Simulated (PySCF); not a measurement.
# Radial density of Hs⁹⁹⁺ (hassium, charge +99)

M06-L, [He] 2s2 2p5, 2P determinant. Calculation: PySCF 2.14, in an even-tempered Gaussian basis (17 s from 99 bohr⁻², ratio 2.2; 14 p from 130 bohr⁻², ratio 2.2; 5 d from 490 bohr⁻², ratio 2.4; 5 f from 730 bohr⁻², ratio 2.4; 4 g from 1100 bohr⁻², ratio 2.4); scalar relativity by spin-free X2C-1e.

| r (bohr) | 4πr²ρ (e/bohr) | 4πr²(ρα − ρβ) |
| --- | --- | --- |
| 0.0150 | 112.5 | 10.8860 |
| 0.0253 | 145.1 | 20.3643 |
| 0.0425 | 138.9 | 18.9404 |
| 0.0716 | 37.34 | 5.2278 |
| 0.120 | 1.194 | 0.1837 |
| 0.202 | 0.001342 | 0.0002 |

Densities and radii are taken from the X2C orbitals without a picture-change correction, which distorts them close to the nucleus.

Spin-orbit coupling, absent here, splits the open shell strongly.
